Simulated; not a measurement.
## Reading a saddle point

A first-order saddle point of CH8SSi2, closed shell, PBE0-D4/def2-TZVP, with one imaginary mode of 1265i cm⁻¹:

Si1  (-0.018, -0.174, -0.983)
C2  (0.845, 1.311, 0.232)
S3  (1.693, -0.939, -1.768)
H4  (1.485, 0.465, -0.605)
H5  (-0.906, 0.685, -1.819)
Si6  (-1.231, -1.354, 0.639)
H7  (0.952, 0.941, 1.249)
H8  (-0.052, 1.928, 0.123)
H9  (1.680, 1.981, -0.008)
H10  (-2.281, -0.500, 1.261)
H11  (-0.290, -1.818, 1.691)
H12  (-1.875, -2.524, -0.013)
(Å)

Basis: def2-TZVPP and def2-QZVPP; cores frozen in the correlated methods. Extrapolation: Hartree–Fock as exp(−7.88 √X), correlation as X^−2.97.

(1) Which contacts change along the imaginary mode, and what lies on either side? (Judge from chemistry; the calculation decides.)

(2) Which side is lower, and how far does the saddle lie above each? (Judge from chemistry; the value comes from the calculation.)

T1 diagnostic: at most 0.017.

Answers

(1) The calculation gives: The step is CH₈SSi₂ ([CH3][SiH]([SiH3])[SH]) → Si₂H₄S ([SiH3][SiH][S]) + CH₄, with the molecules in contact on both sides. Shortening one way: C2–H4; lengthening the same way: Si1–C2, S3–H4.
```
  pair  one side (Å)  saddle (Å)  other side (Å)
 C2–H4          3.41        1.35            1.09
Si1–C2          1.87        2.10            3.41
 S3–H4          1.34        1.84            3.56
```

(2) The calculation gives: The side with Si1–C2, S3–H4 short is lower by 0.988 eV; the saddle lies 2.421 eV above it and 1.433 eV above the other (CCSD(T) at an estimated basis limit (MP2 extrapolated from triple and quadruple zeta, plus CCSD(T) − MP2 in triple zeta); electronic energies).

Labels in which every atom is bracketed show which atoms are joined, not bond orders.

For scale, one of the runs: CCSD(T)/def2-TZVPP, 269 basis functions, launched by `dft run in.yaml --threads 4 --pin off --events-out ev --progress --plain --max-ram 9574MiB`. Time: 2 min of wall clock on 4 CPU threads of an Arm Neoverse V2; the host was shared. Peak host memory: 6.2 GiB.
